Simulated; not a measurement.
Q: The mean radii <r> (bohr) of the occupied orbitals of an atom or ion are listed with their occupations. Method: Dirac Kohn-Sham, PBE, spin-unpolarised, spherical densities, finite nucleus; Fermi nuclear charge, rms radius of each element as measured or else 0.836 A^(1/3) + 0.57 fm; computed with a radial shooting solver on a logarithmic mesh with Libxc functionals.

orbital  occ.       <r>
1s1/2       2  0.009146
2s1/2       2   0.03711
2p1/2       2   0.02831
2p3/2       4   0.04206
3s1/2       2   0.09430

Name the element and its charge. Open shells, if any, are shared by 2j + 1.

A: Z = 116, livermorium, charge +104: Lv104+ in [Ne] 3s2. The 1s radius gives Z: for a bare nucleus <r> = (2 gamma + 1)/(2Z) with gamma = sqrt(1 - (Z/c)^2), 0.0089 bohr for Z = 116, and screening makes it slightly larger (0.009146 here). The occupations add up to 12, and the charge is Z minus that.

Time and hardware: the calculation behind this took 0.06 s on one thread (processor not recorded).
